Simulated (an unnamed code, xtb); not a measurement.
## Isomers of C5H13N2+ in order of energy

9 gas-phase structures of C5H13N2+, from a drawn sample of its isomers (lower ones may exist). Each was relaxed with GFN2-xTB; where two conformers were screened, the lower at r2SCAN-D4/def2-SVP is listed:

A. `CC/[N+](C)=C/CN`, a singlet
B. a singlet given by its coordinates
C. `CC/[N+](C)=C\CN`, a singlet
D. `NCCC1C[NH2+]C1`, a singlet
E. `C[C@@H]1C[C@@H](N)C[NH2+]1`, a singlet
F. `C[N+]1(C)CC(N)C1`, a singlet
G. `NC[C@@H]1CC[NH2+]C1`, a singlet
H. `C/C=[N+](\C)CCN`, a singlet
I. `N[C@@H]1CCC[NH2+]C1`, a singlet

B (Å):

| atom | x (Å) | y (Å) | z (Å) |
| --- | --- | --- | --- |
| C | 1.2485 | 0.8647 | 1.9093 |
| C | 0.9087 | 0.8275 | 0.4455 |
| C | 0.2278 | -1.5240 | 0.6041 |
| C | 0.3558 | -0.2211 | -1.4706 |
| C | 1.8898 | -0.0337 | -1.6506 |
| N | 0.1529 | -0.2264 | -0.0428 |
| N | 2.2990 | 0.7297 | -0.4524 |
| H | 0.3262 | 0.9115 | 2.4832 |
| H | 1.8009 | -0.0168 | 2.2231 |
| H | 1.8287 | 1.7526 | 2.1443 |
| H | 0.4951 | 1.7800 | 0.1000 |
| H | -0.0780 | -1.4280 | 1.6418 |
| H | -0.4795 | -2.1860 | 0.1115 |
| H | 1.2220 | -1.9797 | 0.5604 |
| H | -0.1798 | 0.6232 | -1.9100 |
| H | -0.0031 | -1.1388 | -1.9282 |
| H | 2.3876 | -1.0019 | -1.6687 |
| H | 2.1227 | 0.5043 | -2.5657 |
| H | 3.0090 | 0.2435 | 0.0979 |
| H | 2.6478 | 1.6631 | -0.6713 |

Close contacts (Å): C1–C2 1.50, C2–N6 1.39, C2–N7 1.66, C3–N6 1.45, C4–C5 1.56, C4–N6 1.44, C5–N7 1.48, C1–H8 1.09, C1–H9 1.09, C1–H10 1.09, C2–H11 1.09, C3–H12 1.09, C3–H13 1.09, C3–H14 1.09, C4–H15 1.09, C4–H16 1.09, C5–H17 1.09, C5–H18 1.09.

Question: Which do you expect lowest at r2SCAN-D4/def2-SVP, and how would the others follow?

Answer: Calculated order at r2SCAN-D4/def2-SVP: I (0.0), G (1.7), E (3.4), B (17.5), D (20.4), H (21.1), A (24.9), C (25.1), F (33.1) kcal/mol. Less than 1 kcal/mol parts D and H; A and C, so the order within those pairs means little.

Energies above the lowest of each column, in kcal/mol; the last columns are at PBE0-D3(BJ)/def2-SVP geometries and were run for some of them only (a dash: not run or not comparable):

```json
{"structure": "I", "GFN2-xTB": "1.2", "HF/STO-3G": "6.7", "r2SCAN-D4/def2-SVP": "0.0", "PBE0-D3(BJ)/def2-SVP": "0.0", "CCSD(T)/def2-SVP + ΔMP2/def2-TZVPP": "0.0"}
{"structure": "G", "GFN2-xTB": "0.0", "HF/STO-3G": "0.0", "r2SCAN-D4/def2-SVP": "1.7", "PBE0-D3(BJ)/def2-SVP": "1.3", "CCSD(T)/def2-SVP + ΔMP2/def2-TZVPP": "1.8"}
{"structure": "E", "GFN2-xTB": "4.4", "HF/STO-3G": "12.6", "r2SCAN-D4/def2-SVP": "3.4", "PBE0-D3(BJ)/def2-SVP": "4.4", "CCSD(T)/def2-SVP + ΔMP2/def2-TZVPP": "2.2"}
{"structure": "B", "GFN2-xTB": "5.4", "HF/STO-3G": "23.5", "r2SCAN-D4/def2-SVP": "17.5", "PBE0-D3(BJ)/def2-SVP": "20.0", "CCSD(T)/def2-SVP + ΔMP2/def2-TZVPP": "–"}
{"structure": "D", "GFN2-xTB": "16.8", "HF/STO-3G": "21.1", "r2SCAN-D4/def2-SVP": "20.4", "PBE0-D3(BJ)/def2-SVP": "–", "CCSD(T)/def2-SVP + ΔMP2/def2-TZVPP": "–"}
{"structure": "H", "GFN2-xTB": "12.2", "HF/STO-3G": "52.1", "r2SCAN-D4/def2-SVP": "21.1", "PBE0-D3(BJ)/def2-SVP": "–", "CCSD(T)/def2-SVP + ΔMP2/def2-TZVPP": "–"}
{"structure": "A", "GFN2-xTB": "16.7", "HF/STO-3G": "53.6", "r2SCAN-D4/def2-SVP": "24.9", "PBE0-D3(BJ)/def2-SVP": "–", "CCSD(T)/def2-SVP + ΔMP2/def2-TZVPP": "–"}
{"structure": "C", "GFN2-xTB": "17.1", "HF/STO-3G": "54.2", "r2SCAN-D4/def2-SVP": "25.1", "PBE0-D3(BJ)/def2-SVP": "–", "CCSD(T)/def2-SVP + ΔMP2/def2-TZVPP": "–"}
{"structure": "F", "GFN2-xTB": "12.9", "HF/STO-3G": "38.2", "r2SCAN-D4/def2-SVP": "33.1", "PBE0-D3(BJ)/def2-SVP": "–", "CCSD(T)/def2-SVP + ΔMP2/def2-TZVPP": "–"}
```

CCSD(T)/def2-SVP + ΔMP2/def2-TZVPP puts I lowest of those it was run on; GFN2-xTB picks G, HF/STO-3G picks G. Some further structures that were screened fall inside this span and aren't listed. Flexible structures stand in one conformer each, not always the lowest. Frequencies (GFN2-xTB) were run for E, G, I alone. ΔMP2 is the change of the MP2 energy from the smaller to the larger basis.

Over these structures GFN2-xTB departs from r2SCAN-D4/def2-SVP by 5.3 kcal/mol on average once a common shift is removed. The r2SCAN-D4/def2-SVP energy: about 3.6 s on a shared host (unnamed code).

Hardware used for the timed runs behind this: 2 threads of Intel Xeon at 2.7 GHz. The machines were shared with other jobs. The unnamed code was a development build.
